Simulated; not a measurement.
The numbers below are computed, except where a source is named.
All-electron atom: Sm34+ in [Ne] 3s1.75 3p6 3d10 4f0.25 (fractional occupations, a model configuration).

Code: a radial shooting solver on a logarithmic mesh with Libxc functionals. Model: scalar-relativistic Kohn-Sham, BLYP, spin-polarised, spherical densities, finite nucleus; open shells are filled with parallel spins first (spin-orbit coupling, left out, can overturn this in heavy ions); Fermi nuclear charge, rms radius 5.0819 fm.

Energy parts (eV):
part                      energy
total                 -265357.81
kinetic                284614.11
electron-nucleus      -603822.58
Hartree                 58971.41
exchange-correlation    -5120.75

Orbitals (lengths in bohr, moments of r in powers of bohr; <r^-3> diverges for s and p1/2):
\begin{tabular}{lrrrrrr}
orbital & occ. & eigenvalue (eV) & <1/r> & <r^2> & <r^4> & <r^-3> \\ \hline
1s up & 1 & -48065.07 & 68.82 & 0.0007046 & 1.316e-06 & - \\
1s down & 1 & -48064.41 & 68.82 & 0.0007046 & 1.316e-06 & - \\
2s up & 1 & -8974.781 & 15.97 & 0.01105 & 0.0002095 & - \\
2s down & 1 & -8974.308 & 15.97 & 0.01105 & 0.0002095 & - \\
2p up & 3 & -8158.141 & 14.99 & 0.008857 & 0.0001548 & 10230 \\
2p down & 3 & -8157.670 & 14.99 & 0.008857 & 0.0001547 & 10220 \\
3s up & 1 & -2936.009 & 5.957 & 0.07129 & 0.007570 & - \\
3s down & 0.75 & -2934.432 & 5.958 & 0.07127 & 0.007568 & - \\
3p up & 3 & -2679.755 & 5.632 & 0.07057 & 0.007709 & 2216 \\
3p down & 3 & -2678.237 & 5.634 & 0.07055 & 0.007706 & 2217 \\
3d up & 5 & -2342.999 & 5.359 & 0.05823 & 0.005866 & 304.7 \\
3d down & 5 & -2341.777 & 5.360 & 0.05819 & 0.005860 & 304.9 \\
4f up & 0.25 & -1063.274 & 2.396 & 0.2551 & 0.09877 & 22.41 \\
4f down & 0 & -1062.844 & 2.388 & 0.2575 & 0.1008 & 22.23 \\
\end{tabular}

The highest occupied level is 4f up at -1063.3 eV. The electron density at the nucleus is 5.529e+05 e/bohr^3 (large components only). Summed over all electrons, <r^2> = 1.271 bohr^2, which gives a Langevin (diamagnetic) susceptibility term of -1.01 x 10^-6 cm^3/mol. Spin moment in Bohr magnetons: 0.5. The spin density at the nucleus is 1643 e/bohr^3 (1s 6, 2s 2, 3s 1636).

Time and hardware: the run behind this took 0.17 s of wall time on one thread (processor not recorded).
